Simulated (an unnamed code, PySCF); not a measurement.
C₅H₆, charge -1, doublet, at a GFN2-xTB geometry (a state made from the parent by changing its charge; the spin is typed, not shown lowest) (a gas-phase anion, which may not be bound at this level), with bond 9-3 at 2.4 times its length. Base run: CASSCF(5,4)/6-31G (PySCF).

The PySCF input:
```python
from pyscf import gto, scf, mcscf
import numpy

mol = gto.Mole()
mol.atom = '''
    C    -0.990803    0.715438   -0.182879
    C     0.332270    1.143793   -0.143976
    C     1.229423   -0.028537    0.099441
    C     0.251746   -1.157349    0.191213
    C    -1.039225   -0.668318    0.018682
    H    -1.851484    1.358134   -0.344888
    H     0.695482    2.156906   -0.266166
    H     1.860305    0.084448    1.026663
    H     3.067205   -0.377502   -1.854777
    H     0.543522   -2.185665    0.366382
    H    -1.943453   -1.270048    0.037938
'''
mol.basis = '6-31g'
mol.charge = -1
mol.spin = 1
mol.verbose = 4
mol.build()

mf = scf.ROHF(mol)
mf.kernel()
mc = mcscf.CASSCF(mf, 4, 5)
mc.fix_spin_(ss=0.75)
mc.kernel()
occ = numpy.linalg.eigvalsh(mc.fcisolver.make_rdm1(mc.ci, mc.ncas, mc.nelecas))[::-1]
ss = mc.fcisolver.spin_square(mc.ci, mc.ncas, mc.nelecas)[0]
print('natural occupations', occ.round(4), ' <S^2>', round(ss, 4))
```

Programs used: unnamed code, PySCF; a row that names a program was run with it.

The base run was repeated with changes; each row names its change, and settings that it needs were set with it.

| change | ΔE vs base (kcal/mol) | natural occupations | <S^2> of the state |
|---|---|---|---|
| base | 0.000 | 1.98 1.95 1.00 0.07 | 0.75 |
| fix_spin_ = off | 0.000 | 1.98 1.95 1.00 0.07 | 0.75 |
| active space = 5 electrons, 7 orbitals | -13.44 | 1.94 1.94 1.00 0.08 0.03 0.01 0.00 | 0.75 |
| orbitals = fixed (CASCI); correction = SC-NEVPT2 | -277.6 | 1.98 1.97 1.00 0.05 | 0.75 |
| code = unnamed; correction = SC-NEVPT2, all electrons | -278.7 | - | - |
| state_average = 2 states | 9.25 | - | - |
| active space = 3 electrons, 5 orbitals | 0.88 | 1.94 1.00 0.05 0.00 0.00 | 0.75 |
| solver = newton | 0.000 | 1.98 1.95 1.00 0.07 | 0.75 |
| conv_tol = 1e-5 | 0.001 | 1.98 1.95 1.00 0.07 | 0.75 |
| correction = SC-NEVPT2 | -278.8 | 1.98 1.95 1.00 0.07 | 0.75 |
| active space = 7 electrons, 8 orbitals | -27.26 | 1.96 1.94 1.92 1.00 0.10 0.06 0.01 0.00 | 0.75 |

Active orbitals are taken around the Fermi level unless the row says otherwise; CASSCF can end in different local minima, and two programs can end on different orbitals. State-averaged rows give the lowest state.

Open shells are given as the SCF converged; they aren't shown to be the lowest states, and a large step between rows can be another state.

A gas-phase anion may not be bound at this level; its values then depend on the basis.
